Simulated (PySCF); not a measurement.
PySCF input file for H₂S₂, SMILES SS, M06-2X/def2-TZVPD. Coordinates come from a B3LYP-D3(BJ)/def2-TZVP optimisation.

```python
import numpy as np
from pyscf import gto, scf, dft, lo
from pyscf.data import radii
from pyscf.prop.polarizability import rks as pol

mol = gto.M(
    atom='''
    S     1.03374188    0.06754653    0.05524674
    S    -1.03374188   -0.06754653    0.05524675
    H     1.29462598   -0.86296037   -0.88394790
    H    -1.29462599    0.86296025   -0.88394802
    ''',
    basis='def2-TZVPD',
    charge=0,
    spin=0,
    symmetry=True,
    max_memory=1600,
    verbose=4,
)
mf = dft.RKS(mol, xc='m06-2x').density_fit(auxbasis='def2-universal-jkfit')
mf.grids.level = 4
mf.conv_tol = 1e-10
mf.max_cycle = 100
mf.kernel()
mf.analyze()

dm = mf.make_rdm1()
dma, dmb = (dm[0], dm[1]) if dm.ndim == 3 else (dm / 2, dm / 2)
S, Zs, sl = mol.intor('int1e_ovlp'), mol.atom_charges(), mol.aoslice_by_atom()[:, 2:]
def atom_sum(d, blocks=sl):
    return np.array([d[p0:p1].sum() for p0, p1 in blocks])
pop = {'Mulliken': (atom_sum(np.diag(dma @ S)), atom_sum(np.diag(dmb @ S)))}
for name, c in (('lowdin', lo.orth_ao(mol, 'lowdin', pre_orth_ao=None)), ('meta_lowdin', lo.orth_ao(mol, 'meta_lowdin'))):
    c = S @ c
    pop[name] = (atom_sum(np.diag(c.T @ dma @ c)), atom_sum(np.diag(c.T @ dmb @ c)))
orbo = mf.mo_coeff[:, mf.mo_occ > 0]
c = S @ lo.vec_lowdin(lo.iao.iao(mol, orbo), S)
ref = lo.iao.reference_mol(mol).aoslice_by_atom()[:, 2:]
pop['IAO'] = (atom_sum(np.diag(c.T @ dma @ c), ref), atom_sum(np.diag(c.T @ dmb @ c), ref))
for name, (a, b) in pop.items():
    print(name, 'charges', (Zs - a - b).round(4), 'spin', (a - b).round(4))
PS, RS = (dma + dmb) @ S, (dma - dmb) @ S
mayer = np.array([[(PS[a:b, c:d] * PS[c:d, a:b].T + RS[a:b, c:d] * RS[c:d, a:b].T).sum() for c, d in sl] for a, b in sl])
c = S @ lo.orth_ao(mol, 'lowdin', pre_orth_ao=None)
wa, wb = c.T @ dma @ c, c.T @ dmb @ c
wiberg = np.array([[2 * (wa[a:b, e:f]**2 + wb[a:b, e:f]**2).sum() for e, f in sl] for a, b in sl])
for i in range(mol.natm):
    for j in range(i):
        if max(mayer[i, j], wiberg[i, j]) > 0.1:
            print(f'bond order {mol.atom_symbol(j)}{j + 1}-{mol.atom_symbol(i)}{i + 1}: Mayer {mayer[i, j]:.3f}, Wiberg (Lowdin) {wiberg[i, j]:.3f}')
# multipoles about the centre of nuclear charge
Zn = np.array([gto.charge(mol.atom_pure_symbol(i)) for i in range(mol.natm)])
O = Zn @ mol.atom_coords() / Zn.sum()
R = mol.atom_coords() - O
with mol.with_common_orig(O):
    r, rr = mol.intor('int1e_r'), mol.intor('int1e_rr').reshape(3, 3, mol.nao, mol.nao)
dip = (Zs @ R - np.einsum('xij,ij->x', r, dma + dmb)) * 2.541746473
q2 = np.einsum('a,ax,ay->xy', Zs, R, R) - np.einsum('xyij,ij->xy', rr, dma + dmb)
quad = (1.5 * q2 - 0.5 * np.trace(q2) * np.eye(3)) * 1.3450342
print('dipole / D', dip.round(4), 'traceless quadrupole (Buckingham) / D A', quad.round(4))
# charges fitted to the electrostatic potential on shells of 1.4 to 2.0 van der Waals radii
rv = radii.VDW[Zn]
leb = dft.LebedevGrid.MakeAngularGrid(50)[:, :3]
pts = np.vstack([p for s in (1.4, 1.6, 1.8, 2.0) for i in range(mol.natm) for p in [mol.atom_coord(i) + s * rv[i] * leb]
                 for p in [p[(np.linalg.norm(p[:, None] - mol.atom_coords(), axis=2) >= s * rv - 1e-6).all(1)]]])
A = 1 / np.linalg.norm(pts[:, None] - mol.atom_coords(), axis=2)
V = A @ Zs - np.hstack([np.einsum('gij,ij->g', mol.intor('int1e_grids', grids=p), dma + dmb) for p in np.array_split(pts, 40)])
n = mol.natm
esp = np.linalg.solve(np.block([[A.T @ A, np.ones((n, 1))], [np.ones((1, n)), np.zeros((1, 1))]]), np.r_[A.T @ V, mol.charge])[:n]
print('ESP charges', esp.round(4))
p = pol.Polarizability(mf)
p.max_cycle_cphf = 60
try:
    alpha = p.polarizability()
except RuntimeError as err:
    print('polarisability failed:', err)
```

It prints:

```
[...]
HOMO (A) = -0.321695243538457  LUMO (B) = -0.0185247440520335  gap/eV = 8.24969
cycle= 5 E= -797.570859103793  delta_E= -6.98e-06  |g|= 0.00168  |ddm|= 0.00464
HOMO (A) = -0.321507891434624  LUMO (B) = -0.0184129665692865  gap/eV = 8.24763
cycle= 6 E= -797.570859958469  delta_E= -8.55e-07  |g|= 0.000425  |ddm|= 0.0018
HOMO (A) = -0.32158119824712  LUMO (B) = -0.0184590469559751  gap/eV = 8.24837
cycle= 7 E= -797.57086001788  delta_E= -5.94e-08  |g|= 9.41e-05  |ddm|= 0.000445
HOMO (A) = -0.321569236105578  LUMO (B) = -0.0184534328449928  gap/eV = 8.24820
cycle= 8 E= -797.570860022005  delta_E= -4.13e-09  |g|= 2e-05  |ddm|= 0.000137
HOMO (A) = -0.321571122798417  LUMO (B) = -0.0184545659384696  gap/eV = 8.24822
cycle= 9 E= -797.570860022415  delta_E= -4.09e-10  |g|= 5.81e-06  |ddm|= 5.71e-05
HOMO (A) = -0.321570487633469  LUMO (B) = -0.0184541314717244  gap/eV = 8.24822
cycle= 10 E= -797.570860022453  delta_E= -3.79e-11  |g|= 1.73e-06  |ddm|= 1.91e-05
HOMO (A) = -0.321570714818698  LUMO (B) = -0.0184543264335204  gap/eV = 8.24822
Extra cycle  E= -797.570860022453  delta_E= -3.41e-13  |g|= 8.34e-07  |ddm|= 3.91e-06
converged SCF energy = -797.570860022453
**** SCF Summaries ****
Total Energy =                        -797.570860022452962
Nuclear Repulsion Energy =              84.550090407622719
One-electron Energy =                -1269.516142957134207
Two-electron Energy =                  387.395192527058498
Two-electron Coulomb Energy =          439.483228468234756
DFT Exchange-Correlation Energy =      -52.088035941176273
HOMO-LUMO gap [eV] =                     8.248217053337310
Wave-function symmetry = A
occupancy for each irrep:      A    B
                               9    8
**** MO energy ****
MO #1 (A #1), energy= -89.9333448500725 occ= 2
MO #2 (B #1), energy= -89.933342766761 occ= 2
MO #3 (A #2), energy= -8.29044466645662 occ= 2
MO #4 (B #2), energy= -8.2903288708146 occ= 2
MO #5 (A #3), energy= -6.21030480959216 occ= 2
MO #6 (B #3), energy= -6.21008791371503 occ= 2
MO #7 (A #4), energy= -6.20785879601125 occ= 2
MO #8 (B #4), energy= -6.20781308358005 occ= 2
MO #9 (A #5), energy= -6.2044638701348 occ= 2
MO #10 (B #5), energy= -6.20446366485394 occ= 2
MO #11 (A #6), energy= -0.894717576206567 occ= 2
MO #12 (B #6), energy= -0.753166397541104 occ= 2
MO #13 (A #7), energy= -0.514650890379215 occ= 2
MO #14 (B #7), energy= -0.471542571483841 occ= 2
MO #15 (A #8), energy= -0.414847884659562 occ= 2
MO #16 (B #8), energy= -0.323139469025175 occ= 2
MO #17 (A #9), energy= -0.321570714818698 occ= 2
MO #18 (B #9), energy= -0.0184543264335204 occ= 0
MO #19 (A #10), energy= 0.00971452209528678 occ= 0
MO #20 (B #10), energy= 0.0284431817218983 occ= 0
MO #21 (A #11), energy= 0.0383071864515778 occ= 0
MO #22 (B #11), energy= 0.0388259110089533 occ= 0
MO #23 (A #12), energy= 0.0431545056576766 occ= 0
MO #24 (B #12), energy= 0.0581437605980672 occ= 0
MO #25 (A #13), energy= 0.0613148129321292 occ= 0
MO #26 (B #13), energy= 0.0641747049934862 occ= 0
MO #27 (A #14), energy= 0.119381487015866 occ= 0
MO #28 (A #15), energy= 0.121765972011661 occ= 0
MO #29 (B #14), energy= 0.160533193730189 occ= 0
MO #30 (B #15), energy= 0.164028611255498 occ= 0
MO #31 (A #16), energy= 0.172441914577647 occ= 0
MO #32 (A #17), energy= 0.193512733079206 occ= 0
MO #33 (B #16), energy= 0.206924124159107 occ= 0
MO #34 (B #17), energy= 0.222803789865723 occ= 0
MO #35 (B #18), energy= 0.235772642082717 occ= 0
MO #36 (A #18), energy= 0.238784944218352 occ= 0
MO #37 (B #19), energy= 0.258768291986581 occ= 0
MO #38 (A #19), energy= 0.265385693412209 occ= 0
MO #39 (A #20), energy= 0.277552148008437 occ= 0
MO #40 (B #20), energy= 0.279647324542485 occ= 0
MO #41 (B #21), energy= 0.291488832587516 occ= 0
MO #42 (A #21), energy= 0.293199941893419 occ= 0
MO #43 (A #22), energy= 0.332378175748975 occ= 0
MO #44 (B #22), energy= 0.337518944629981 occ= 0
MO #45 (A #23), energy= 0.407630499716142 occ= 0
MO #46 (B #23), energy= 0.43335955618543 occ= 0
MO #47 (A #24), energy= 0.463236707674287 occ= 0
MO #48 (B #24), energy= 0.481617421663728 occ= 0
MO #49 (A #25), energy= 0.48407472626486 occ= 0
MO #50 (A #26), energy= 0.488333217127527 occ= 0
MO #51 (A #27), energy= 0.502535768133019 occ= 0
MO #52 (B #25), energy= 0.520644703036009 occ= 0
MO #53 (B #26), energy= 0.548374273962216 occ= 0
MO #54 (A #28), energy= 0.558607737549462 occ= 0
MO #55 (B #27), energy= 0.562389764911889 occ= 0
MO #56 (B #28), energy= 0.624681117392608 occ= 0
MO #57 (B #29), energy= 0.654853779951363 occ= 0
MO #58 (A #29), energy= 0.656827844998681 occ= 0
MO #59 (A #30), energy= 0.690623286415224 occ= 0
MO #60 (B #30), energy= 0.712987830161889 occ= 0
MO #61 (A #31), energy= 0.765496154833464 occ= 0
MO #62 (B #31), energy= 0.828970462513556 occ= 0
MO #63 (A #32), energy= 0.97254325262789 occ= 0
MO #64 (B #32), energy= 1.14648247210528 occ= 0
MO #65 (B #33), energy= 1.43140116544969 occ= 0
MO #66 (A #33), energy= 1.43734150113951 occ= 0
MO #67 (A #34), energy= 1.45744255231638 occ= 0
MO #68 (B #34), energy= 1.47795226757449 occ= 0
MO #69 (B #35), energy= 1.51707885582833 occ= 0
MO #70 (A #35), energy= 1.51709454466264 occ= 0
MO #71 (A #36), energy= 1.55605114861085 occ= 0
MO #72 (A #37), energy= 1.60021496325872 occ= 0
MO #73 (B #36), energy= 1.60744027534804 occ= 0
MO #74 (A #38), energy= 1.62582662087319 occ= 0
MO #75 (A #39), energy= 1.63350903429405 occ= 0
MO #76 (B #37), energy= 1.64245127264202 occ= 0
MO #77 (B #38), energy= 1.65119965814101 occ= 0
MO #78 (B #39), energy= 1.66200963667269 occ= 0
MO #79 (A #40), energy= 1.66232456825552 occ= 0
MO #80 (B #40), energy= 1.66921104138547 occ= 0
MO #81 (A #41), energy= 1.6740434655456 occ= 0
MO #82 (A #42), energy= 1.80901592468064 occ= 0
MO #83 (B #41), energy= 1.81208519962321 occ= 0
MO #84 (B #42), energy= 1.86722661868746 occ= 0
MO #85 (B #43), energy= 1.89799817461939 occ= 0
MO #86 (A #43), energy= 1.91896957572844 occ= 0
MO #87 (B #44), energy= 1.91983068760212 occ= 0
MO #88 (A #44), energy= 1.98279917144363 occ= 0
MO #89 (A #45), energy= 2.01899977775683 occ= 0
MO #90 (B #45), energy= 2.05914731317558 occ= 0
MO #91 (A #46), energy= 2.16307591832889 occ= 0
MO #92 (A #47), energy= 2.18489585551874 occ= 0
MO #93 (B #46), energy= 2.19022466128132 occ= 0
MO #94 (B #47), energy= 2.2335959587802 occ= 0
MO #95 (A #48), energy= 2.28343925214331 occ= 0
MO #96 (B #48), energy= 2.41084907307641 occ= 0
MO #97 (A #49), energy= 2.45019468954452 occ= 0
MO #98 (A #50), energy= 2.740188912871 occ= 0
MO #99 (B #49), energy= 2.7751361641231 occ= 0
MO #100 (B #50), energy= 2.97622742672556 occ= 0
MO #101 (A #51), energy= 2.97928810026977 occ= 0
MO #102 (B #51), energy= 3.195604944406 occ= 0
MO #103 (A #52), energy= 8.97938497163908 occ= 0
MO #104 (B #52), energy= 8.98783491631939 occ= 0
MO #105 (A #53), energy= 9.08608221423363 occ= 0
MO #106 (B #53), energy= 9.10544722619614 occ= 0
MO #107 (A #54), energy= 9.20835589312737 occ= 0
MO #108 (B #54), energy= 9.38413237255117 occ= 0
MO #109 (B #55), energy= 19.2144027565884 occ= 0
MO #110 (A #55), energy= 19.2917162246249 occ= 0
 ** Mulliken pop on meta-lowdin orthogonal AOs  **
 ** Mulliken pop  **
pop of  0 S 1s            1.99999
pop of  0 S 2s            1.99973
pop of  0 S 3s            1.74297
pop of  0 S 4s            0.00444
pop of  0 S 5s            0.00056
pop of  0 S 6s            0.00011
pop of  0 S 2px           1.99992
pop of  0 S 2py           1.99996
pop of  0 S 2pz           1.99996
pop of  0 S 3px           1.04571
pop of  0 S 3py           1.62495
pop of  0 S 3pz           1.61074
pop of  0 S 4px           0.00588
pop of  0 S 4py           0.00479
pop of  0 S 4pz           0.00504
pop of  0 S 5px           0.00020
pop of  0 S 5py           0.00030
pop of  0 S 5pz           0.00026
pop of  0 S 6px           0.00046
pop of  0 S 6py           0.00025
pop of  0 S 6pz           0.00024
pop of  0 S 7px           0.00022
pop of  0 S 7py           0.00004
pop of  0 S 7pz           0.00004
pop of  0 S 3dxy          0.00709
pop of  0 S 3dyz          0.01117
pop of  0 S 3dz^2         0.00477
pop of  0 S 3dxz          0.00758
pop of  0 S 3dx2-y2       0.01076
pop of  0 S 4dxy          0.00036
pop of  0 S 4dyz          0.00037
pop of  0 S 4dz^2         0.00022
pop of  0 S 4dxz          0.00041
pop of  0 S 4dx2-y2       0.00034
pop of  0 S 5dxy          0.00043
pop of  0 S 5dyz          0.00017
pop of  0 S 5dz^2         0.00001
pop of  0 S 5dxz          0.00038
pop of  0 S 5dx2-y2       0.00004
pop of  0 S 4f-3          0.00035
pop of  0 S 4f-2          0.00012
pop of  0 S 4f-1          0.00042
pop of  0 S 4f+0          0.00025
pop of  0 S 4f+1          0.00043
pop of  0 S 4f+2          0.00052
pop of  0 S 4f+3          0.00063
pop of  1 S 1s            1.99999
pop of  1 S 2s            1.99973
pop of  1 S 3s            1.74297
pop of  1 S 4s            0.00444
pop of  1 S 5s            0.00056
pop of  1 S 6s            0.00011
pop of  1 S 2px           1.99992
pop of  1 S 2py           1.99996
pop of  1 S 2pz           1.99996
pop of  1 S 3px           1.04571
pop of  1 S 3py           1.62495
pop of  1 S 3pz           1.61074
pop of  1 S 4px           0.00588
pop of  1 S 4py           0.00479
pop of  1 S 4pz           0.00504
pop of  1 S 5px           0.00020
pop of  1 S 5py           0.00030
pop of  1 S 5pz           0.00026
pop of  1 S 6px           0.00046
pop of  1 S 6py           0.00025
pop of  1 S 6pz           0.00024
pop of  1 S 7px           0.00022
pop of  1 S 7py           0.00004
pop of  1 S 7pz           0.00004
pop of  1 S 3dxy          0.00709
pop of  1 S 3dyz          0.01117
pop of  1 S 3dz^2         0.00477
pop of  1 S 3dxz          0.00758
pop of  1 S 3dx2-y2       0.01076
pop of  1 S 4dxy          0.00036
pop of  1 S 4dyz          0.00037
pop of  1 S 4dz^2         0.00022
pop of  1 S 4dxz          0.00041
pop of  1 S 4dx2-y2       0.00034
pop of  1 S 5dxy          0.00043
pop of  1 S 5dyz          0.00017
pop of  1 S 5dz^2         0.00001
pop of  1 S 5dxz          0.00038
pop of  1 S 5dx2-y2       0.00004
pop of  1 S 4f-3          0.00035
pop of  1 S 4f-2          0.00012
pop of  1 S 4f-1          0.00042
pop of  1 S 4f+0          0.00025
pop of  1 S 4f+1          0.00043
pop of  1 S 4f+2          0.00052
pop of  1 S 4f+3          0.00063
pop of  2 H 1s            0.88705
pop of  2 H 2s            0.00864
pop of  2 H 3s            0.00150
pop of  2 H 2px           0.00118
pop of  2 H 2py           0.00277
pop of  2 H 2pz           0.00266
pop of  2 H 3px           0.00102
pop of  2 H 3py           0.00087
pop of  2 H 3pz           0.00072
pop of  3 H 1s            0.88705
pop of  3 H 2s            0.00864
pop of  3 H 3s            0.00150
pop of  3 H 2px           0.00118
pop of  3 H 2py           0.00277
pop of  3 H 2pz           0.00266
pop of  3 H 3px           0.00102
pop of  3 H 3py           0.00087
pop of  3 H 3pz           0.00072
 [note: PySCF takes these on meta-Lowdin orbitals]
 ** Mulliken atomic charges  **
charge of    0S =     -0.09359
charge of    1S =     -0.09359
charge of    2H =      0.09359
charge of    3H =      0.09359
Dipole moment(X, Y, Z, Debye): -0.00000, -0.00000, -1.14881
Mulliken charges [-0.2046 -0.2046  0.2046  0.2046] spin [0. 0. 0. 0.]
lowdin charges [ 0.2034  0.2034 -0.2034 -0.2034] spin [0. 0. 0. 0.]
meta_lowdin charges [-0.0936 -0.0936  0.0936  0.0936] spin [0. 0. 0. 0.]
IAO charges [-0.0937 -0.0937  0.0937  0.0937] spin [0. 0. 0. 0.]
bond order S1-S2: Mayer 1.104, Wiberg (Lowdin) 2.289
bond order S1-H3: Mayer 0.932, Wiberg (Lowdin) 1.410
bond order S2-H3: Mayer -0.001, Wiberg (Lowdin) 0.236
bond order S1-H4: Mayer -0.001, Wiberg (Lowdin) 0.236
bond order S2-H4: Mayer 0.932, Wiberg (Lowdin) 1.410
dipole / D [-0.     -0.     -1.1488] traceless quadrupole (Buckingham) / D A [[ 1.4304 -2.9925  0.    ]
 [-2.9925 -0.7828 -0.    ]
 [ 0.     -0.     -0.6477]]
ESP charges [-0.1472 -0.1472  0.1472  0.1472]
Isotropic polarizability 44.7107103677
Polarizability anisotropy 18.7688404413
```

The run converged.
